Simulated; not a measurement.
Values are calculated unless marked as measured or tabulated.
The dubnium ion Db+ inside a hard spherical wall (all orbitals vanish at R), configuration held at [Rn] 5f14 6d2 7s2 and not refilled when levels cross. Code: a radial shooting solver on a logarithmic mesh with Libxc functionals. Model: scalar-relativistic Kohn-Sham, LDA (Slater exchange, VWN5 correlation), spin-polarised, spherical densities, finite nucleus; open shells are filled with parallel spins first (spin-orbit coupling, left out, can overturn this in heavy ions); Fermi nuclear charge, rms radius 5.96 fm (estimated from 0.836 A^(1/3) + 0.57 fm). Eigenvalues in eV for spin up, with the zero of energy where the potential of the charges vanishes at infinity; a dash marks a level that is unbound or too diffuse for the functional's potential to be trusted. A positive occupied level is held by the wall or, in an anion where self-interaction has pushed it up, behind a barrier. The pressure on the wall is -dE/dV.

| R (bohr) | E (hartree) | kinetic (hartree) | e(6p) | e(5f) | e(7s) | e(6d) | e(7p, empty) | e(7d, empty) | pressure (GPa) |
|---|---|---|---|---|---|---|---|---|---|
| free | -39429.3799 | 49605.914 | -46.209 | -32.501 | -14.027 | -11.373 | -6.977 | -2.129 | 0 |
| 20 | -39429.3799 | 49605.914 | -46.209 | -32.501 | -14.027 | -11.373 | -6.977 | -2.124 | < 0.0001 |
| 10 | -39429.3799 | 49605.914 | -46.206 | -32.499 | -14.025 | -11.371 | -6.957 | -1.406 | 0.00124 |
| 7 | -39429.3753 | 49605.966 | -46.027 | -32.311 | -13.869 | -11.210 | -6.404 | 1.615 | 0.352 |
| 5 | -39429.2786 | 49606.653 | -44.392 | -30.560 | -11.979 | -9.602 | -2.244 | 12.051 | 14.2 |
| 4 | -39428.9223 | 49608.563 | -41.431 | -27.266 | -6.925 | -6.097 | 7.030 | 29.022 | 103 |
| 3.5 | -39428.3701 | 49611.244 | -38.480 | -23.907 | -0.333 | -2.057 | 18.046 | 46.386 | 315 |
| 3 | -39426.9932 | 49617.662 | -33.010 | -17.752 | 13.850 | 5.984 | 39.859 | 77.453 | 1130 |
| 2.5 | -39423.0571 | 49635.128 | -20.873 | -5.056 | 47.593 | 24.054 | 86.997 | 138.76 | 4950 |
| 2 | -39409.6347 | 49689.977 | 12.367 | 24.463 | 138.16 | 71.801 | 202.07 | 277.01 | 28600 |

Run times: 10 timed runs behind this took 0.41 to 0.48 s of wall time each (median 0.44 s), on one thread (processor not recorded).
